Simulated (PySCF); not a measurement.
Sn(Vi)2(OH)(NH2), SMILES C=[CH][Sn]([NH2])([OH])[CH]=C, GFN2-xTB optimised geometry.

```
16

C      1.70    -1.45    -1.05
C      0.96    -1.15     0.00
Sn    -1.23    -1.15     0.00
N     -2.08     0.71     0.00
O     -1.86    -1.84     1.78
C     -2.19    -2.32    -1.55
C     -3.10    -1.83    -2.36
H      2.78    -1.42    -1.01
H      1.27    -1.72    -2.00
H      1.42    -0.88     0.94
H     -1.41     1.45     0.20
H     -2.78     0.76     0.73
H     -1.60    -2.73     2.01
H     -1.89    -3.36    -1.62
H     -3.58    -2.44    -3.12
H     -3.42    -0.80    -2.31
```

Density from PySCF with PBE0/def2-TZVP, def2 effective core potentials past Kr at that geometry. The core electrons that the potentials of Sn replace are not part of the density.

Minimum of the electron density along straight lines between bonded atoms, close to the bond critical point (lines longer than 1.1 times the sum of covalent radii, or with two minima, are not listed):

| bond | length / Å | ρ at the minimum / e bohr⁻³ | ∇²ρ there / e bohr⁻⁵ | position (fraction from the first atom) |
|---|---|---|---|---|
| C1–C2 | 1.317 | 0.360 | -1.13 | 0.50 |
| C2–Sn3 | 2.184 | 0.100 | 0.11 | 0.50 |
| Sn3–N4 | 2.046 | 0.116 | 0.30 | 0.51 |
| Sn3–O5 | 2.010 | 0.110 | ___ | 0.51 |
| Sn3–C6 | 2.168 | 0.103 | 0.11 | 0.51 |
| C6–C7 | 1.317 | 0.360 | -1.12 | 0.50 |
| C1–H8 | 1.081 | 0.286 | -1.02 | 0.65 |
| C1–H9 | 1.077 | 0.289 | -1.04 | 0.65 |
| C2–H10 | 1.082 | 0.284 | -1.00 | 0.65 |
| N4–H11 | 1.014 | 0.333 | -1.57 | 0.73 |
| N4–H12 | 1.014 | 0.333 | -1.59 | 0.74 |
| O5–H13 | 0.954 | 0.365 | ___ | 0.80 |
| C6–H14 | 1.082 | 0.284 | -1.00 | 0.64 |
| C7–H15 | 1.081 | 0.285 | -1.02 | 0.65 |
| C7–H16 | 1.077 | 0.290 | -1.05 | 0.65 |

Q: What belongs in the gaps?

A: 
- Sn3–O5, ∇²ρ there / e bohr⁻⁵: 0.42
- O5–H13, ∇²ρ there / e bohr⁻⁵: -2.46
